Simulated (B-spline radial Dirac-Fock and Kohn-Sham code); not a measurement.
## The free curium atom: differential elastic cross section for electrons at 203 eV

The computed values come from an atomic code on a B-spline grid: relativistic (Dirac) partial waves in the static field of the Dirac-Fock atom with Furness-McCarthy exchange, without polarisation or absorption potentials. Below a few hundred eV the neglected polarisation potential matters, most of all at small angles.

```csv
θ (°),dσ/dΩ (Å²/sr),Sherman function
0,41.9,0.000
0.5,41.8,0.000
1,41.2,0.000
2,39.1,-0.001
4,31.9,-0.002
8,14.6,-0.007
12,4.51,-0.024
16,1.39,-0.061
24,1.22,0.011
32,1.06,0.084
45,0.170,0.333
60,0.240,-0.258
75,0.268,-0.200
90,0.208,0.086
105,0.0769,0.346
120,0.0639,-0.226
135,0.219,-0.139
150,0.0377,-0.212
165,0.262,0.036
180,0.664,0.000
```

The total elastic cross section is 5.60 Å², the first transport cross section 2.10 Å² and the second, weighted with (3/2) sin²θ, 2.59 Å². The mean deflection is ⟨1 − cos θ⟩ = 0.376, and 14 % of the collisions scatter beyond 90°.

On this grid of angles the cross section has minima near 45°, 120°, 150°, from interference among the few low partial waves with large phase shifts.

Phase shifts modulo π (rad) for κ = −1 to −5: -1.003, -0.395, 0.098, 0.123, -0.468.
